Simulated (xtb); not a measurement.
xtb input (GFN2-xTB):

```bash
xtb mol.xyz --gfn 2 --ohess tight --chrg -1 --uhf 1
```
mol.xyz:
```
3

Y      0.25024230    -0.27840667     0.74571020
O      1.27143015    -0.20920717    -0.85378193
F     -1.52634356     0.49435376     0.13884987
```

End of the output:

```
   ------------------------------------------------------------------------
    298.15    0.534696E-02    0.701843E-02    0.338576E-01   -0.268392E-01
   ------------------------------------------------------------------------

         :::::::::::::::::::::::::::::::::::::::::::::::::::::
         ::                  THERMODYNAMIC                  ::
         :::::::::::::::::::::::::::::::::::::::::::::::::::::
         :: total free energy         -10.279099719161 Eh   ::
         ::.................................................::
         :: total energy              -10.252260513742 Eh   ::
         :: zero point energy           0.001671477091 Eh   ::
         :: G(RRHO) w/o ZPVE           -0.028510682510 Eh   ::
         :: G(RRHO) contrib.           -0.026839205419 Eh   ::
         :::::::::::::::::::::::::::::::::::::::::::::::::::::

optimized geometry written to: xtbopt.xyz

           -------------------------------------------------
          | TOTAL ENERGY              -10.252260513742 Eh   |
          | TOTAL ENTHALPY            -10.245242079630 Eh   |
          | TOTAL FREE ENERGY         -10.279099719161 Eh   |
          | GRADIENT NORM               0.000006796898 Eh/α |
          | HOMO-LUMO GAP               0.523729473819 eV   |
           -------------------------------------------------

------------------------------------------------------------------------
------------------------------------------------------------------------
 total:
 SCF:
 ANC optimizer:
 analytical hessian:
```
